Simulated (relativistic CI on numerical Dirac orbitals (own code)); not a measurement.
## Energy levels of Es⁶⁰⁺

Method of calculation: Dirac-Coulomb-Breit CI, orbitals from a KLI potential per configuration, a model potential for QED, unscaled Slater integrals (own radial code, finite nucleus).

Configurations in the expansion (outside the closed core [Ar] 3d10): 4s2.4p6.4d3, 4s2.4p6.4d2.4f, 4s2.4p5.4d4, 4s.4p6.4d4, 4s.4p6.4d3.4f, 4s2.4p6.4d.4f.5s, 4s2.4p6.4d2.5s, 4s2.4p6.4d2.5p, 4s2.4p6.4d2.5d, 4s2.4p5.4d3.5s, 4s2.4p6.4d.4f2, 4s2.4p6.4f3, 4s.4p6.4d.4f3, 4s2.4p6.4f2.5s, 4s2.4p6.4f2.5p, 4s2.4p6.4d.5s2, 4s2.4p6.4f.5s2, 4s.4p6.4d.4f.5s2, 4s2.4p6.5s2.5p. Double excitations out of closed p, d and f shells are left out; levels of such configurations are missing from the list, as are those of other unlisted configurations, and high levels can miss mixing partners. These lack a partner that the ground configuration has and come out too high: 4s2.4p6.4d2.5d, 4s2.4p5.4d3.5s.

The lowest level is 4s2.4p6.4d3 2D_3/2, with 43 % of that term; Hund's rules for 4s2.4p6.4d3 give 4F with J = 3/2, of which the calculation keeps J, while another term leads.

| No. | Configuration | Term | J | E (cm⁻¹) | % | Next component (%) | Lifetime (s) |
| --- | --- | --- | --- | --- | --- | --- | --- |
| 1 | 4s2.4p6.4d3 | 2D | 3/2 | 0 | 43 | 39 4F |  |
| 2 | 4s2.4p6.4d3 | 4F | 5/2 | 649069 | 78 | 19 2D | 1.71e-07 |
| 3 | 4s2.4p6.4d3 | 4P | 3/2 | 674952 | 38 | 35 4F | 2.21e-07 |
| 4 | 4s2.4p6.4d3 | 4P | 1/2 | 702415 | 56 | 44 2P | 5.94e-07 |
| 5 | 4s2.4p6.4d3 | 2H | 9/2 | 702708 | 50 | 40 2G |  |
| 6 | 4s2.4p6.4d3 | 2G | 7/2 | 703970 | 50 | 25 4F | 1.07e-04 |
| 7 | 4s2.4p6.4d3 | 2D | 5/2 | 821508 | 52 | 25 2F | 2.65e-06 |
| 8 | 4s2.4p6.4d3 | 4F | 7/2 | 1340323 | 72 | 25 2G | 1.02e-07 |
| 9 | 4s2.4p6.4d3 | 4F | 9/2 | 1368600 | 48 | 40 2H | 1.73e-07 |
| 10 | 4s2.4p6.4d3 | 4P | 3/2 | 1385544 | 40 | 36 2D | 9.44e-08 |
| 11 | 4s2.4p6.4d3 | 2P | 1/2 | 1401250 | 56 | 44 4P | 1.39e-07 |
| 12 | 4s2.4p6.4d3 | 4P | 5/2 | 1402874 | 48 | 31 2D | 1.61e-07 |
| 13 | 4s2.4p6.4d3 | 2H | 11/2 | 1416878 | 100 |  | 4.56e-07 |
| 14 | 4s2.4p6.4d3 | 2F | 7/2 | 1454643 | 74 | 24 2G | 3.60e-07 |
| 15 | 4s2.4p6.4d3 | 2F | 5/2 | 1455265 | 45 | 41 2D | 2.77e-07 |
| 16 | 4s2.4p6.4d3 | 2D | 3/2 | 1552945 | 85 | 11 2P | 2.18e-07 |
| 17 | 4s2.4p6.4d3 | 2G | 9/2 | 2058679 | 47 | 43 4F | 9.13e-08 |
| 18 | 4p5.4d4(3P) | 4P° | 3/2 | 2078481 | 20 | 19 4D° | 3.73e-11 |
| 19 | 4s2.4p6.4d3 | 2P | 3/2 | 2119282 | 46 | 36 2D | 8.85e-08 |
| 20 | 4s2.4p6.4d3 | 2D | 5/2 | 2167081 | 57 | 21 2F | 8.06e-08 |
| 21 | 4p5.4d4(3P) | 4D° | 5/2 | 2683802 | 28 | 22 6D° | 3.99e-11 |
| 22 | 4p5.4d4(5D) | 4P° | 1/2 | 2729695 | 27 | 24 2P° | 2.32e-11 |
| 23 | 4p5.4d4(1D) | 2F° | 7/2 | 2737120 | 24 | 23 4D° | 4.46e-11 |
| 24 | 4p5.4d4(3P) | 2D° | 3/2 | 2737422 | 26 | 22 4F° | 4.60e-11 |
| 25 | 4p5.4d4(3F) | 4F° | 9/2 | 2739696 | 27 | 21 4G° | 4.88e-11 |
| 26 | 4p5.4d4(1G) | 2H° | 11/2 | 2767016 | 30 | 30 4G° | 9.87e-11 |
| 27 | 4p5.4d4(1G) | 2G° | 7/2 | 2779039 | 21 | 20 2F° | 3.01e-11 |
| 28 | 4p5.4d4(1G) | 2F° | 5/2 | 2804414 | 23 | 22 2D° | 2.86e-11 |
| 29 | 4p5.4d4(3F) | 4D° | 3/2 | 2830217 | 21 | 18 4P° | 2.83e-11 |
| 30 | 4p5.4d4(3F) | 4D° | 5/2 | 2844232 | 23 | 17 2D° | 1.92e-11 |

Energies count from the lowest computed level; ° marks odd parity; lifetimes are radiative, by E1, M1, E2, M2, E3 decay to levels of this space only; some are left blank where a channel outside the calculation adds to the decay or the decay crosses a small, uncertain gap. Percentages are summed over parent terms; the parents shown are those of the largest component, closed shells are left out there.

The mean weight of the leading LS term, summed over parents, in these 30 levels is 45 %, and that of the leading jj configuration (from the same eigenvectors) 99 %, so jj coupling describes them better and the LS labels are nominal.

At this charge energies of transitions that change n are usually good to better than 1 %, and those within a shell (Δn = 0) to a few per cent.

LS names give the leading component of a level, which can be under half, so a name can repeat, a term be missing and a line seem to break the LS rules.

Cost: the calculation behind this took 2.6 s of wall time on one thread of Arm Neoverse N1. The host was shared, so the time is rough.
